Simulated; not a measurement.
Np, configuration [Rn] 5f4 6d3 (not the ground configuration). Method: Dirac Kohn-Sham, LDA (Slater exchange, Perdew-Zunger correlation), spin-unpolarised, spherical densities, finite nucleus; open shells fill j = l - 1/2 first; Fermi nuclear charge, rms radius 5.7436 fm; computed with a radial shooting solver on a logarithmic mesh with Libxc functionals.

Unscreened Slater integrals over Kohn-Sham orbitals (hartree). Large and small components are both included. Empty in this configuration: 7s1/2.

integral,value
"F0(6d3/2,6d3/2)",0.26562
"F2(6d3/2,6d3/2)",0.13063
"F0(6d3/2,5f5/2)",0.34333
"F2(6d3/2,5f5/2)",0.10534
"G1(6d3/2,5f5/2)",0.071948
"G3(6d3/2,5f5/2)",0.049302
"F0(6d3/2,6p3/2)",0.33069
"F2(6d3/2,6p3/2)",0.14276
"G1(6d3/2,6p3/2)",0.15390
"G3(6d3/2,6p3/2)",0.094478
"F0(6d3/2,6p1/2)",0.33994
"G1(6d3/2,6p1/2)",0.11539
"F0(6d3/2,7s1/2)",0.23382
"G2(6d3/2,7s1/2)",0.094595
"F0(5f5/2,5f5/2)",0.64738
"F2(5f5/2,5f5/2)",0.31251
"F4(5f5/2,5f5/2)",0.20112
"F0(5f5/2,6p3/2)",0.53252
"F2(5f5/2,6p3/2)",0.23659
"G2(5f5/2,6p3/2)",0.16414
"G4(5f5/2,6p3/2)",0.11893
"F0(5f5/2,6p1/2)",0.58755
"G2(5f5/2,6p1/2)",0.21455
"F0(5f5/2,7s1/2)",0.27446
"G3(5f5/2,7s1/2)",0.018230
"F0(6p3/2,6p3/2)",0.48035
"F2(6p3/2,6p3/2)",0.26084
"F0(6p3/2,6p1/2)",0.51309
"G2(6p3/2,6p1/2)",0.26164
"F0(6p3/2,7s1/2)",0.26797
"G1(6p3/2,7s1/2)",0.029386
"F0(6p1/2,6p1/2)",0.55648
"F0(6p1/2,7s1/2)",0.27201
"G1(6p1/2,7s1/2)",0.016146
"F0(7s1/2,7s1/2)",0.21637

The calculation behind this took 0.2 s of wall time on one thread (processor not recorded).
